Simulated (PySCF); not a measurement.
GeH3(NHEt), C2H9GeN.
Cartesian coordinates in Å at the PBE0-D3(BJ)/def2-SVP level; atoms count from 1:
```xyz
13
C2H9GeN angstrom
Ge     0.4194    1.6819    1.1639
H      0.3467    1.6760    2.7012
H      1.8895    1.6294    0.6908
H     -0.2041    2.9885    0.6172
N     -0.4845    0.2067    0.6014
C     -0.5173   -0.2965   -0.7481
C      0.1555   -1.6524   -0.9119
H     -0.9823   -0.3471    1.2865
H     -1.5580   -0.3582   -1.1253
H     -0.0193    0.4363   -1.4066
H      1.2065   -1.6072   -0.5875
H      0.1278   -1.9921   -1.9595
H     -0.3494   -2.4174   -0.2996
```

The calculation used TDDFT CAM-B3LYP/def2-SVPD, vertical, gas phase, core orbitals frozen in the response in PySCF 2.14.0, density-fitted response routines. Relativistic effects, spin–orbit coupling among them, are left out although an element past zinc is present.

Computed states:

| state | E (eV) | f |
| --- | --- | --- |
| S1 | 5.58 | 0.0060 |
| S2 | 6.30 | 0.020 |
| S3 | 6.83 | 0.0076 |
| S4 | 6.95 | 0.029 |
| S5 | 7.10 | 0.039 |
| S6 | 7.33 | 0.011 |
| S7 | 7.51 | 0.022 |
| S8 | 8.45 | 0.023 |
| S9 | 8.59 | 0.045 |
| S10 | 8.68 | 0.037 |
| S11 | 8.79 | 0.020 |
| S12 | 8.84 | 0.013 |
| S13 | 8.89 | 0.072 |
| S14 | 8.92 | 0.133 |
| S15 | 9.10 | 0.065 |

Broadening: Gaussians 0.3 eV wide at half height, area fixed by f = 4.319×10⁻⁹ ∫ε dν̃. The width is an assumption, not a result. The curve ends short of the highest state used, and states not computed would add to its high-energy end.

Question: Give the broadened spectrum and its maxima.

Answer: 
(E (eV), ε (L mol⁻¹ cm⁻¹)): (5.13, 1), (5.20, 7), (5.28, 36), (5.36, 128), (5.44, 306), (5.52, 492), (5.60, 533), (5.68, 389), (5.75, 214), (5.83, 76), (5.91, 34), (5.99, 96), (6.07, 352), (6.15, 899), (6.23, 1548), (6.30, 1802), (6.38, 1483), (6.46, 833), (6.54, 374), (6.62, 351), (6.70, 839), (6.78, 1884), (6.85, 3140), (6.93, 4549), (7.01, 5368), (7.09, 5189), (7.17, 4140), (7.25, 2980), (7.33, 2415), (7.40, 2403), (7.48, 2422), (7.56, 1995), (7.64, 1199), (7.72, 502), (7.80, 144), (7.88, 28), (7.95, 6), (8.03, 9), (8.11, 56), (8.19, 265), (8.27, 896), (8.35, 2231), (8.43, 4317), (8.50, 6498)

Maxima: 222 nm (5.58 eV), ε about 540, made up of S1 (100%); 197 nm (6.30 eV), ε about 1800, made up of S2 (100%); 176 nm (7.04 eV), ε about 5400, made up of S4 (38%) and S5 (57%); 166 nm (7.45 eV), ε about 2400, made up of S6 (24%) and S7 (73%) (hardly more than a shoulder) (ε in L mol⁻¹ cm⁻¹; maxima over ε = 5, shares over 10%). At its high-energy end, 8.50 eV, the curve is still rising (ε about 6500, from S8, S9 and S10).

Question: Coming from long wavelengths, where does ε first pass 100 L mol⁻¹ cm⁻¹?

Answer: At about 232 nm (5.34 eV), 0.23 eV below S1.

Question: On this curve, what absorbance would a 10⁻³ mol/L sample give at 222 nm over a 1 cm path?

Answer: 222 nm is 5.585 eV, where ε is about 540 L mol⁻¹ cm⁻¹, so A = ε c l ≈ 0.54 (Beer–Lambert, with the gas-phase spectrum and the assumed width).

Question: Does any computed singlet lie in the visible range?

Answer: No computed singlet lies in the visible range (380 to 750 nm); the lowest, at 222 nm, stands 2.31 eV above its violet end (3.26 eV).

The vertical ionisation energy is 8.49 eV (ΔSCF), so S9 and higher lie in the continuum; a finite Gaussian basis only mimics such states.

Time: 51 s of wall time (with the writing of density and orbital grids); peak memory 0.90 GiB. Hardware: an Arm Neoverse V1 with one thread, no GPU, on a shared host.

One conformer stands for the species.

Without π bonds the low states are Rydberg-like; a valence basis with one diffuse set may place them up to an eV too high.
